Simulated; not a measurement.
`C=C[SiH]([SiH3])Cl` + `CNB(C)Cl` → `C=C[SiH](Cl)Cl` + `CNB(C)[SiH3]`  (redistribution)

Isolated molecules relaxed with PBE0-D4/def2-TZVP; ΔE leaves out vibrations. CBS: MP2 limit from def2 TZ/QZ plus the TZ coupled-cluster correction, frozen cores. Functionals use def2-TZVPP. B3LYP here is the variant with VWN-RPA as its local correlation; programs differ in this. Each species was taken in one conformer, which may not be the lowest.

`C=C[SiH]([SiH3])Cl`:

Z-matrix (Å, degrees):
```
Si
C 1 1.852
Cl 1 2.071 2 109.7
Si 1 2.340 2 112.4 3 -118.6
H 1 1.487 2 108.3 3 117.3
C 2 1.331 1 122.0 3 -122.8
H 2 1.088 1 119.1 3 59.2
H 4 1.487 1 110.2 2 176.6
H 4 1.487 1 109.4 2 56.6
H 4 1.488 1 110.0 2 -63.0
H 6 1.087 2 121.7 1 2.3
H 6 1.086 2 122.2 1 -177.8
```

`CNB(C)Cl`:

Z-matrix (Å, degrees):
```
C
N 1 1.444
H 1 1.088 2 109.4
H 1 1.094 2 111.3 3 119.6
H 1 1.094 2 111.3 3 -119.6
B 2 1.389 1 129.4 3 0.4
H 2 1.008 1 114.1 3 -179.7
Cl 6 1.788 2 118.9 1 -0.0
C 6 1.565 2 122.8 1 180.0
H 9 1.093 6 113.2 2 0.2
H 9 1.094 6 110.5 2 121.6
H 9 1.094 6 110.5 2 -121.2
```

`C=C[SiH](Cl)Cl`:

```xyz
9

C    -1.223   -0.888    0.495
C    -0.724    0.211   -0.064
Si    1.092    0.422   -0.262
Cl    1.573    0.646   -2.240
Cl    1.730    2.093    0.734
H    -0.582   -1.691    0.850
H    -2.290   -1.038    0.624
H    -1.398    0.992   -0.407
H     1.821   -0.748    0.268
```

`CNB(C)[SiH3]`:

Cartesian coordinates in Å:
```
C -0.219 2.002 0.962
N -0.641 0.867 0.172
B 0.055 -0.301 -0.135
C 1.520 -0.600 0.357
Si -0.929 -1.651 -1.284
H -0.865 2.141 1.834
H 0.799 1.853 1.317
H -0.241 2.924 0.373
H -1.577 0.969 -0.190
H 2.179 -0.754 -0.505
H 1.545 -1.544 0.913
H 1.977 0.166 0.988
H -0.201 -1.951 -2.553
H -1.112 -2.957 -0.584
H -2.291 -1.164 -1.665
```

```tsv
level	ΔE (kcal/mol)
LDA (SPW92)	3.2
B3LYP	2.4
LC-ωPBE	2.7
HF/def2-SVP	5.2
```

(1) What does CCSD(T)/CBS give? (An estimate is asked.)

Largest T1 diagnostic among the species: 0.013.

Answers

(1) Computed: +2.0 kcal/mol. The listed levels differ from it by 1.2, 0.4, 0.7, 3.2 kcal/mol.

Leaving LDA and LC-ωPBE aside and taking each functional with its dispersion term where it has one, the values, not all of them listed here, spread over 1.5 kcal/mol, from ωB97M-V to HSE06-D4. At CCSD(T), def2-SVP lies +2.6 kcal/mol from the extrapolated value and def2-TZVPP +0.3 kcal/mol.

CCSD(T)/CBS has its own doubt, a few kJ/mol and more with outer-core shells, so smaller differences from it don't rank the levels.

Wall-clock times of runs on species here (9 to 15 atoms): PBE0-D4/def2-TZVPP single point (4 runs), 1.1 to 4.2 s each; LC-wPBE/def2-TZVPP single point (3 runs), 0.95 to 3.5 s each; B97M-V/def2-TZVPP single point (4 runs), 2.5 to 13 s each; wB97M-V/def2-TZVPP single point (4 runs), 3.5 to 16 s each; CCSD(T)/def2-TZVPP single point (4 runs), 29 s to 17 min each; PBE0-D4/def2-TZVP vibrational analysis (4 runs), 49 s to 4.3 min each. They ran on 4 threads of various AMD EPYC, Arm Neoverse and Intel Xeon processors (where recorded). Some hosts were shared, and the program was a development build.
